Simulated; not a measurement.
Cm45+, configuration [Kr] 4d10 4f5. All-electron calculation, scalar-relativistic Kohn-Sham, PBE, spin-polarised, spherical densities, finite nucleus; open shells are filled with parallel spins first (spin-orbit coupling, left out, can overturn this in heavy ions); Fermi nuclear charge, rms radius 5.8153 fm. Program: a radial shooting solver on a logarithmic mesh with Libxc functionals.

Normalised radial functions P(r) = r R(r), r in bohr:

```
   r/bohr * 4p up, o 5s up (the largest magnitude, 2.15, reaches the edge; | marks zero, & curves that meet)
  0.00144                             *  o
  0.00186                             *   o
 0.002403                             |*  o
 0.003104                             |*   o
 0.003977                             | *  o
 0.005138                             | *  o
 0.006637                             |  * o
 0.008573                             |   &
  0.01107                             | o   *
  0.01431                             o       *
  0.01833                          o  |         *
  0.02368                        o    |           *
  0.03059                      o      |           *
  0.03951                      o      |        *
  0.05104                          o  |  *
  0.06541                        *    |  o
  0.08449                *            |        o
   0.1091            *                |         o
    0.141                   *         |  o
   0.1821                     o       |     *
   0.2334               o             |                    *
   0.3015                       o     |                          *
   0.3894                             |           o        *
    0.503                             |         *           o
   0.6498                             |  *             o
   0.8327                             *      o
    1.076                             *o
    1.389                             &
```

4p up: eigenvalue -2979.8 eV, 2 radial nodes at r = 0.0571, 0.168 bohr, <r> = 0.306 bohr, 90 % of the charge inside 0.438 bohr. 5s up (empty): eigenvalue -1829.0 eV, 4 radial nodes at r = 0.0142, 0.0590, 0.151, 0.329 bohr, <r> = 0.514 bohr, 90 % of the charge inside 0.714 bohr.

The run behind this took 0.17 s (wall time) on one thread (processor not recorded).
